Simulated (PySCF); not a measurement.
**Continuum solvent and chemical shifts**

Atom-mapped SMILES (the numbers label the heavy atoms): `[CH2:1]=[CH:2][O:3][SiH2:4][CH:5]1[CH2:6][CH2:7][CH2:8]1` (H(Xn): hydrogen on atom n). Ha(C1) is cis to O3; Ha(C6), Ha(C7), Ha(C8) are cis to Si4 on the ring; Hb(C1) is trans to O3; Hb(C6), Hb(C7), Hb(C8) are trans to Si4 on the ring.

GIAO PBE0/pcSseg-1 in PySCF on one PBE0-D3(BJ)/def2-SVP conformer, non-relativistic, equivalent nuclei averaged. Solvents enter as an IEF-PCM continuum (chloroform with ε = 4.7, methanol with ε = 32.6) around the gas-phase geometry. Shifts are referred to TMS computed in the same medium.

Gas phase, δ in ppm: C2 158.5, C1 94.2, C6/C8 22.7, C7 22.2, C5 17.0, Si4 -17.4, H(C2) 6.57, H(Si4) 4.90, Ha(C1) 4.41, Hb(C1) 4.25, Hb(C6)/Hb(C8) 2.37, Ha(C7) 2.13, Hb(C7) 1.82, H(C5) 1.79. Dipole moment 1.07 D.

(1) How does each δ change in the continuum?

(2) Which of the listed nuclei move most (in ppm), and what does the model miss? (N and O are left out, as their reference compounds move with the solvent too.)

## Answers

(1) 
| atoms | environment | Δδ, chloroform | Δδ, methanol |
| --- | --- | --- | --- |
| C2 | alkene carbon bearing oxygen | +1.4 | +1.9 |
| C1 | β carbon of an enol-ether or enamine type C=C | +0.5 | +0.8 |
| C6/C8 | sp3 CH2 in a ring | +0.3 | +0.4 |
| C7 | sp3 CH2 in a ring | +0.4 | +0.6 |
| C5 | sp3 CH bonded to Si | +0.5 | +0.7 |
| Si4 | silicon bonded to C, O, 2 H | +0.9 | +1.2 |
| H(C2) | hydrogen on an alkene carbon bearing oxygen | +0.11 | +0.16 |
| H(Si4) | hydrogen on a silicon bonded to C, O | -0.04 | -0.05 |
| Ha(C1) | hydrogen on a β carbon of an enol-ether or enamine type C=C | +0.10 | +0.15 |
| Hb(C1) | hydrogen on a β carbon of an enol-ether or enamine type C=C | +0.13 | +0.19 |
| Hb(C6)/Hb(C8) | hydrogen on an sp3 CH2 in a ring | +0.06 | +0.08 |
| Ha(C7) | hydrogen on an sp3 CH2 in a ring | +0.02 | +0.03 |
| Hb(C7) | hydrogen on an sp3 CH2 in a ring | +0.02 | +0.03 |
| H(C5) | hydrogen on an sp3 CH bonded to Si | +0.08 | +0.10 |

Changes are relative to the gas phase. The dipole moment becomes 1.23 D in chloroform, 1.29 D in methanol.

(2) C2 (alkene carbon bearing oxygen, +1.9 ppm) in methanol. A continuum only polarises the solute; specific hydrogen bonds, the anisotropy of aromatic solvents and changes of geometry or conformer are outside it.

Time and hardware: 3 timed runs behind this (PBE0/pcSseg-1 NMR shielding; inputs of 20 atoms) took 56 to 60 s of wall time each, on one thread of Arm Neoverse N1. The hosts were shared, so the times are rough.
